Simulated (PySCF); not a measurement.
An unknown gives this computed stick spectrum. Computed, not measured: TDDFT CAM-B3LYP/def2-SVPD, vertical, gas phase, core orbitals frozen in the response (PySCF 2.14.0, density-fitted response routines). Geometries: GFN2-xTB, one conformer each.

```json
{"state": "S1", "E (eV)": "4.67", "f": "0.899"}
{"state": "S2", "E (eV)": "6.04", "f": "0.023"}
{"state": "S3", "E (eV)": "6.19", "f": "0.015"}
{"state": "S4", "E (eV)": "6.27", "f": "0.0018"}
{"state": "S5", "E (eV)": "6.45", "f": "0.0000"}
{"state": "S6", "E (eV)": "6.59", "f": "0.0032"}
{"state": "S7", "E (eV)": "6.83", "f": "0.054"}
{"state": "S8", "E (eV)": "6.98", "f": "0.0000"}
```

Orbital energies (eV): HOMO-3 -10.77, HOMO-2 -10.24, HOMO-1 -9.66, HOMO -7.17, LUMO -0.36, LUMO+1 1.52, LUMO+2 1.74.

Question: Which structure fits? All have the formula C8H10.
A. `C[C@]12C=C[C@H](C=C1)C2`
B. `[C@H]12[C@H](CC=C1C)C=C2`
C. `CCC=C1C=CC=C1`
D. `C(C1CCC=1C=C)=C`

Answer: D. Its S1 lies at 4.67 eV; the nearest of the others has S1 at 5.08 eV. S1 is HOMO→LUMO (98%). Löwdin shares by element: HOMO carbon 66% or more (atoms not listed hold the other 34%); LUMO carbon 62% or more (atoms not listed hold the other 38%). At the same level the other candidates give, for their lowest levels:
- `C[C@]12C=C[C@H](C=C1)C2`: 5.08 eV (f 0.000); 6.10 eV (f 0.035); 6.50 eV (f 0.018); 7.08 eV (f 0.042); 7.12 eV (f 0.000); T1 3.48 eV; HOMO -7.72, LUMO 0.73 eV
- `CCC=C1C=CC=C1`: 3.64 eV (f 0.012); 5.24 eV (f 0.556); 6.32 eV (f 0.000); 6.37 eV (f 0.001); 6.89 eV (f 0.028); T1 2.43 eV; HOMO -7.49, LUMO -0.63 eV
- `CC1=CC[C@@H]2C=C[C@H]12`: 6.06 eV (f 0.024); 6.54 eV (f 0.001); 6.65 eV (f 0.018); 7.14 eV (f 0.045); 7.17 eV (f 0.272); T1 4.23 eV; HOMO -7.84, LUMO 1.31 eV

Conformer computed: `[CH2:1]=[CH:2][C:3]1=[C:4]([CH:5]=[CH2:6])[CH2:7][CH2:8]1`: C1–C2–C3–C4 180°, C3–C4–C5–C6 180°.
Triplets come from the Tamm–Dancoff approximation.

Time and hardware: 4 timed runs behind this (TDDFT CAM-B3LYP/def2-SVPD; inputs of 18 atoms) took 54 to 96 s of wall time each, on one thread of Arm Neoverse N1 or Arm Neoverse V1 (where recorded). Some hosts were shared with other jobs, which can slow a run.
